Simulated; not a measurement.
Rn64+, configuration [Ar] 3d4 (the NIST ground configuration).

All-electron calculation, scalar-relativistic Kohn-Sham, LB94 model potential, spin-polarised, spherical densities, finite nucleus; open shells are filled with parallel spins first (spin-orbit coupling, left out, can overturn this in heavy ions); Fermi nuclear charge, rms radius 5.6915 fm. Program: a radial shooting solver on a logarithmic mesh with Libxc functionals.

Energy parts (hartree):
kinetic: 22671.8954
electron-nucleus: -44065.4596
Hartree: 2343.9100
(The LB94 potential has no energy functional, so no total or exchange-correlation energy is given.)

Orbitals (lengths in bohr, moments of r in powers of bohr):
orbital  occ.  eigenvalue (hartree)      <r>  <1/r>
1s up       1             -3808.126  0.01502  109.4
1s down     1             -3808.154  0.01502  109.4
2s up       1             -833.7174  0.06284  25.87
2s down     1             -833.6929  0.06280  25.88
2p up       3             -733.9592  0.05752  22.33
2p down     3             -733.9600  0.05747  22.34
3s up       1             -316.9481   0.1562  10.03
3s down     1             -315.8533   0.1564  10.01
3p up       3             -288.2498   0.1568  9.029
3p down     3             -287.1753   0.1571  9.013
3d up       4             -264.3352   0.1400  8.457
3d down     0             -263.2871   0.1401  8.460

The highest occupied level is 3d up at -7192.9 eV. Spin moment in Bohr magnetons: 4. The density falls to 0.001 e/bohr^3 at r = 0.52 bohr.

Run time: the calculation behind this took 0.23 s of wall time on one thread (processor not recorded).
